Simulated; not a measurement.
All-electron atom: Cm3+ in [Rn] 5f7. Calculated with a radial shooting solver on a logarithmic mesh with Libxc functionals: scalar-relativistic Kohn-Sham, PBEsol, spin-unpolarised, spherical densities, point nucleus. Some entries of the table are withheld. Estimate them.

orbital,occ.,eigenvalue (hartree),<1/r> (bohr^-1),<r> (bohr)
1s,2,-4739.527,133.3,0.01278
2s,2,-901.7106,31.42,0.05364
2p,6,-736.6688,25.51,0.05066
3s,2,-231.5253,11.52,0.1386
3p,6,-186.2220,9.877,0.1439
3d,10,-149.7072,9.117,0.1312
4s,2,-61.20129,5.040,0.2987
4p,6,-46.44306,4.375,(1)
4d,10,-32.56067,3.951,0.3352
4f,14,-18.16674,3.613,0.3275
5s,2,-14.63688,2.308,0.6127
5p,6,-9.97329,1.975,0.6923
5d,10,-5.32866,1.651,0.8046
6s,2,(2),0.9884,1.339
6p,6,-1.82699,(3),1.650
5f,7,-1.12940,(4),1.199

Answer. 
(1) 4p <r> (bohr): 0.3239
(2) 6s eigenvalue (hartree): -2.94700
(3) 6p <1/r> (bohr^-1): 0.7821
(4) 5f <1/r> (bohr^-1): 1.105

Run time: the calculation behind this took 0.2 s on one thread (processor not recorded).
